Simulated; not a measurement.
Reactions of C2H6GeSi (`C#C[SiH2][GeH3]`).

Isolated molecules relaxed with PBE0-D4/def2-TZVP; ΔE leaves out vibrations. CCSD(T)/CBS is the MP2 limit (def2-TZVPP, def2-QZVPP) plus CCSD(T) − MP2 in def2-TZVPP, frozen cores. This one scheme is used for every species, atoms too. DFT in def2-TZVPP. B3LYP here is the variant with VWN-RPA as its local correlation; programs differ in this. Open shells (•) are unrestricted, without spin–orbit coupling. Spin–orbit coupling would lower the free atoms: a little for C, Si; clearly for Ge. Bonds to Ge, Se are less sure, by a few kJ/mol each and by 10 to 20 or more in all where they break to atoms, as the def2 sets lack core-valence functions. Scalar relativity is left out up to krypton. Each species was taken in one conformer, which may not be the lowest.

```tsv
reaction	CCSD(T)/CBS(def2) (kJ/mol)
`C#C[SiH2][GeH3]` + `BO` → `BO[SiH2]C#C` + GeH₄	-69
`C#C[SiH2][GeH3]` → `[SiH3][C]1=[CH][GeH2]1`	65
`C#C[SiH2][GeH3]` → `C#[C][GeH3]` + `[SiH2]`	272
`C#C[SiH2][GeH3]` + `O=CO` → `C#C[SiH2]C(=O)O` + GeH₄	33
`C#C[SiH2][GeH3]` + `FC1CC1` → `F[C@H]1C[C@@H]1[GeH3]` + `C#C[SiH3]`	?
`C#C[SiH2][GeH3]` + `C[SeH]` → `C[Se][GeH3]` + `C#C[SiH3]`	-39
`C#C[SiH2][GeH3]` → `C1=[CH][GeH2][SiH2]1`	?
`C#C[SiH2][GeH3]` + CH₃OH → `CO[SiH2][GeH3]` + acetylene	?
`C#C[SiH2][GeH3]` → 2 C• + Ge• + 6 H• + Si•	3396
`C#C[SiH2][GeH3]` → `[SiH3]C#[C][GeH3]`	-1
```

(1) Fill in the missing values. (Best estimate.)

Largest T1 diagnostic: 0.016, for `O=CO`.

Results:

(1) The program gave: `C#C[SiH2][GeH3]` + `FC1CC1` → `F[C@H]1C[C@@H]1[GeH3]` + `C#C[SiH3]`: +27.1 kJ/mol; `C#C[SiH2][GeH3]` → `C1=[CH][GeH2][SiH2]1`: -51.6 kJ/mol; `C#C[SiH2][GeH3]` + CH₃OH → `CO[SiH2][GeH3]` + acetylene: -45.4 kJ/mol.

Wall-clock times of runs on species here (3 to 12 atoms): PBE0-D4/def2-TZVPP single point (19 runs), 0.25 to 4.7 s each; MP2/def2-QZVPP single point (13 runs), 4.9 to 34 s each; CCSD(T)/def2-TZVPP single point (19 runs), 0.35 s to 5.5 min each; PBE0-D4/def2-TZVP vibrational analysis (17 runs), 0.9 s to 2.9 min each. They ran on 2 to 4 threads of various AMD EPYC, Arm Neoverse and Intel Xeon processors (where recorded). Some hosts were shared, so the times are rough. The program was a development build.
